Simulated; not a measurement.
# Molecular dynamics of HN2Cl

Input:

```yaml
crystal:
  lattice:
    - [6.889419, 0.0, 0.0]
    - [0.0, 6.889419, 0.0]
    - [0.0, 0.0, 6.889419]
  atoms:
    - { symbol: Cl, position: [0.3625521, 0.75254507, 0.18537179] }
    - { symbol: H, position: [0.22267281, 0.87508749, 0.24087869] }
    - { symbol: Cl, position: [0.31662818, 0.2489632, 0.09771105] }
    - { symbol: H, position: [0.19793998, 0.29287473, -0.04606958] }
    - { symbol: Cl, position: [0.05728494, 0.54340249, 0.55073078] }
    - { symbol: H, position: [0.14991903, 0.67593128, 0.64788215] }
    - { symbol: "N", position: [0.49682597, 0.62273658, 0.73694927] }
    - { symbol: "N", position: [0.62328487, 0.53758566, 0.70875202] }
    - { symbol: "N", position: [0.78531077, 0.18342212, 0.02348472] }
    - { symbol: "N", position: [0.84343759, 0.14712332, 0.16536779] }
    - { symbol: "N", position: [0.67163451, 1.10854211, 0.58896646] }
    - { symbol: "N", position: [0.54524302, 1.06058301, 0.67248824] }
basis:
  ecutwfc: 420.0
kpoints:
  mp_grid: { grid: [1, 1, 1] }
hamiltonian:
  xc: pbe
  dispersion: d3bj
scf:
  occupations: { method: fermi_dirac, width: 0.02 }
  lower_state_search: "off"
md:
  timestep: 3.0
  n_steps: 200
  ensemble: nvt_nose_hoover
  temperature: 1500.0
  initial_velocities: maxwell_boltzmann
  seed: 838313
  nose_hoover: { tau: 200.0, chain_length: 5 }
  masses: [{ species: H, mass: 2.014 }]
```

Command:

```bash
$ dft run input.yaml --threads 1 --pin off --max-ram 3072MiB --backend cpu --events-out ev --progress --plain --runs-dir out
```

It goes on from the last frame of an earlier run, with new velocities.

Output, in part (step lines):

```
md step     0: t =     0.00 fs  T =  1500.0 K  F+E_penalty+E_count = -5592.91046308 eV  E_kin = 2.132790 eV  conserved = -5590.77767310 eV  (9 SCF iters)
[... lines left out ...]
```

The steps, from the saved trajectory:

```
time (fs)   T (K)  potential energy less start (eV)  conserved less start (meV/atom)
      0.0    1500                             0.000                             0.00
     18.0    1430                             0.097                            -0.29
     36.0    1083                             1.523                            77.02
     54.0    1538                            -0.002                             3.16
     72.0    1410                             0.204                             4.34
     90.0    1059                             1.643                            81.60
    108.0    1495                             0.143                             6.85
    126.0    1413                             0.466                            22.16
    144.0    1139                             1.627                            84.23
    162.0    1647                             0.951                            85.75
    180.0    1136                             1.641                            80.08
    198.0    1650                             0.949                            79.17
    216.0    1597                             0.717                            49.01
    234.0    1506                             1.142                            68.18
    252.0    2054                             0.508                            74.64
    270.0    1479                             1.126                            51.54
    288.0    1997                             0.334                            39.35
    306.0    2065                             1.368                           125.27
    324.0   22941                             8.983                          3219.09
    342.0   15948                            15.891                          3153.68
    360.0   13403                            13.648                          3134.75
    378.0    8455                            16.897                          3146.50
    396.0    9179                            13.388                          3111.70
    414.0    6217                            18.280                          3329.83
    432.0    7641                            14.691                          3323.92
    450.0    5376                            16.258                          3293.32
    468.0    9565                            15.767                          3891.84
    486.0  261076                            19.393                         62041.15
    504.0   81207                            15.720                         57713.50
    522.0   58733                            12.684                         59722.65
    540.0   34674                            13.699                         59652.53
    558.0  492535                            20.167                        391964.26
    576.0  128094                            22.587                        390081.09
    594.0   61139                            19.059                        390372.75
```

The run went to its last step. The conserved energy changed by up to 390000 meV per atom, so the integration failed: the time step of 3 fs is too long for the fastest motions that this run met, and the later frames carry no physical meaning.

Mean squared displacements from the first frame to the last, about the centre of mass: Cl 25.64 Å², H 10138.93 Å², N 80.37 Å².

Last frame:

```xyz
12
Lattice="6.8894 0.0000 0.0000 0.0000 6.8894 0.0000 0.0000 0.0000 6.8894" Properties=species:S:1:pos:R:3
Cl -4.721 5.084 4.372
H -0.200 7.431 1.202
Cl 4.747 4.100 1.118
H 5.974 3.461 -5.671
Cl 1.291 2.666 2.905
H 80.259 121.262 -97.938
N 10.661 -2.782 4.990
N -6.235 7.081 5.489
N 5.827 0.628 1.846
N 0.977 -0.296 -0.554
N 4.187 5.136 6.758
N 9.608 -4.777 10.274
```

Time of the run: 8.9 min on 1 thread of Arm Neoverse V1, on a shared host, peak memory 0.41 GiB.
